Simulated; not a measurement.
The aluminium ion Al+, 12 electrons, occupied as [Ne] 3s2 (the NIST ground configuration).

Calculated with a radial shooting solver on a logarithmic mesh with Libxc functionals: non-relativistic Kohn-Sham, r2SCAN, spin-polarised, spherical densities, point nucleus; meta-GGA in the generalised Kohn-Sham scheme.

Energy parts (hartree):
| part | energy |
|---|---|
| total | -242.11223 |
| kinetic | 241.74092 |
| electron-nucleus | -574.60653 |
| Hartree | 109.07041 |
| exchange-correlation | -18.31703 |

Orbitals (lengths in bohr, moments of r in powers of bohr; r(max) is where P^2 peaks):
orbital  occ.  eigenvalue (hartree)      <r^4>   <1/r>     <r>   r(max)
1s          2             -56.09526  0.0009936   12.58  0.1205  0.07872
2s          2              -4.39713     0.4094   2.340  0.6248   0.4971
2p          6              -2.93452     0.4831   2.209  0.6019   0.4299
3s          2              -0.54888      70.89  0.5546   2.398    2.030
3p          0              -0.32615      144.1  0.4610   2.839    2.398

The highest occupied level is 3s at -14.936 eV. The density falls to 0.001 e/bohr^3 at r = 3.91 bohr.

Time and hardware: the calculation behind this took 0.09 s of wall time on one thread (processor not recorded).
